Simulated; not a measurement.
Reactions of BClFH3OSi (`FB(Cl)O[SiH3]`).

Program: an electronic-structure code. Geometries: PBE0-D4/def2-TZVP. ΔE: electronic, gas phase. CCSD(T)/CBS is the MP2 limit (def2-TZVPP, def2-QZVPP) plus CCSD(T) − MP2 in def2-TZVPP, frozen cores. This one scheme is used for every species. Double bonds are as drawn, so ΔE can hold a change between cis and trans. Functionals use def2-TZVPP. Elements past krypton have def2 core potentials. For Br, Ga, Na, Se, Zr outer-core shells are correlated without core-valence functions, which leaves a few kJ/mol of doubt a bond. Scalar relativity is left out up to krypton. One conformer a species, not always the lowest.

```csv
reaction,r2SCAN-D4 (kcal/mol),PBE0-D4 (kcal/mol),MP2/CBS(def2) (kcal/mol),CCSD(T)/CBS(def2) (kcal/mol)
`FB(Cl)O[SiH3]` + `[AlH2][SeH]` → `FB(Cl)[SeH]` + `[AlH2][O][SiH3]`,9.5,10.6,8.0,9.3
`FB(Cl)O[SiH3]` + `[NH2][Na]` → `NB(Cl)O[SiH3]` + `[F][Na]`,-28.6,-29.4,-29.5,-28.3
`FB(Cl)O[SiH3]` + `N#[C][GaH][F]` → `N#CB(F)Cl` + `[F][GaH][O][SiH3]`,13.8,14.7,13.9,14.7
`FB(Cl)O[SiH3]` + HBr → `[SiH3]OB(Cl)Br` + H–F,16.2,14.4,11.0,13.5
`FB(Cl)O[SiH3]` + `CBOC` → `COBB(F)Cl` + `CO[SiH3]`,62.8,60.9,64.1,61.8
`FB(Cl)O[SiH3]` + `OC(F)=C(F)F` → `OB(Cl)O[SiH3]` + `FC(F)=C(F)F`,6.4,6.4,7.2,6.8
`FB(Cl)O[SiH3]` + `[SH][Zr]([Cl])([Cl])[Cl]` → `FB(S)O[SiH3]` + `[Cl][Zr]([Cl])([Cl])[Cl]`,-11.9,-11.6,-11.3,-11.6
`FB(Cl)O[SiH3]` + `C=N` → `C=NB(F)Cl` + `O[SiH3]`,13.2,12.9,14.0,15.1
`FB(Cl)O[SiH3]` + `[SH][AlH][SH]` → `FBO[SiH3]` + `[SH][Al]([SH])[Cl]`,-19.7,-19.2,-21.9,-20.9
`FB(Cl)O[SiH3]` + `N/C=C\S` → `NB(F)Cl` + `[SiH3]O/C=C\S`,9.5,9.6,9.9,9.3
```

Largest T1 diagnostic: 0.016, for `[SH][Zr]([Cl])([Cl])[Cl]`.

Wall times of runs on species here (2 to 11 atoms): PBE0-D4/def2-TZVPP single point (31 runs), 0.15 to 5.5 s each on 2 to 4 threads; PBE0-D4/def2-TZVP vibrational analysis (30 runs), 1.2 s to 3.7 min each on 2 to 4 threads, plus one NVIDIA H100 GPU for one of the runs. They ran on various AMD EPYC, Arm Neoverse and Intel Xeon processors (where recorded). Some hosts and some GPUs were shared, and the program was a development build.
